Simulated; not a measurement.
No81+, 21 electrons, occupied as [Ar] 3d3 (the NIST ground configuration). Calculated with a radial shooting solver on a logarithmic mesh with Libxc functionals: scalar-relativistic Kohn-Sham, SCAN, spin-polarised, spherical densities, finite nucleus; open shells are filled with parallel spins first (spin-orbit coupling, left out, can overturn this in heavy ions); meta-GGA in the generalised Kohn-Sham scheme; Fermi nuclear charge, rms radius 5.9 fm (estimated from 0.836 A^(1/3) + 0.57 fm).

Normalised radial functions P(r) = r R(r), r in bohr:

```
   r/bohr * 3s up (the largest magnitude, 3.27, reaches the edge; | marks zero)
0.0009349                             |     *
 0.001037                             |      *
  0.00116                             |      *
 0.001287                             |       *
 0.001429                             |       *
 0.001598                             |       *
 0.001773                             |        *
 0.001983                             |        *
   0.0022                             |         *
 0.002442                             |         *
 0.002731                             |         *
  0.00303                             |         *
 0.003362                             |          *
 0.003761                             |          *
 0.004173                             |          *
  0.00463                             |          *
 0.005179                             |         *
 0.005747                             |         *
 0.006377                             |        *
 0.007132                             |        *
 0.007914                             |       *
 0.008781                             |     *
 0.009822                             |    *
   0.0109                             |  *
  0.01209                             |*
  0.01353                            *|
  0.01501                          *  |
  0.01679                       *     |
  0.01863                     *       |
  0.02067                  *          |
  0.02312                *            |
  0.02565              *              |
  0.02846             *               |
  0.03184             *               |
  0.03533             *               |
   0.0392               *             |
  0.04384                  *          |
  0.04865                     *       |
  0.05398                          *  |
  0.06038                             |  *
    0.067                             |        *
  0.07434                             |             *
  0.08315                             |                   *
  0.09226                             |                       *
   0.1024                             |                         *
   0.1145                             |                          *
   0.1271                             |                         *
   0.1421                             |                      *
   0.1577                             |                   *
    0.175                             |               *
   0.1957                             |          *
   0.2172                             |       *
    0.241                             |    *
   0.2695                             |  *
   0.2991                             |*
   0.3318                             |*
   0.3712                             *
   0.4118                             *
```

3s up: eigenvalue -13910.2 eV, 2 radial nodes at r = 0.0128, 0.0572 bohr, <r> = 0.121 bohr, 90 % of the charge inside 0.177 bohr.

Timing: the run behind this took 0.14 s of wall time on one thread (processor not recorded).
